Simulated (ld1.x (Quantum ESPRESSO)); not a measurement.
# PBE PAW dataset for phosphorus, scalar-relativistic all-electron reference.

- Element: P (Z = 15)
- Generator: ld1.x (Quantum ESPRESSO) 7.5
- Type: PAW
- Functional: PBE
- Relativity: scalar-relativistic
- Frozen core: [Ne]
- Valence charge: 5
- Reference configuration: 3s2 3p2.5 (charge +0.5)
- Partial waves: 3s (bound): rcut 1.50, rcutus 1.80 bohr; 3s channel at 2.35 Ry: rcut 1.50, rcutus 1.80 bohr; 3p (bound): rcut 0.70, rcutus 0.75 bohr; 3p channel at -0.05 Ry: rcut 0.70, rcutus 0.75 bohr
- Local potential: all-electron potential smoothed inside 1.10 bohr (lloc = -1)
- Core correction: a·sin(br)/r model core inside 0.35 bohr
- Augmentation charge: PSQ, radius 0.55 bohr

All-electron outer shells of the reference configuration (PBE, scalar-relativistic, ld1.x):

```json
{"shell": "3s", "level (eV)": "-18.43", "outermost node (bohr)": "0.65", "outermost maximum (bohr)": "1.56"}
{"shell": "3p", "level (eV)": "-9.67", "outermost node (bohr)": "0.64", "outermost maximum (bohr)": "1.79"}
```

(1) Is a potential produced?

Results:

(1) No. ld1.x (Quantum ESPRESSO) 7.5 stopped with "new_paw_hamiltonian: negative rho": the spherical valence density built from the smooth waves and the augmentation charge turned negative at some radius.

Timing: the calculation behind this lasted 0.75 s of wall time on one thread (processor not recorded).
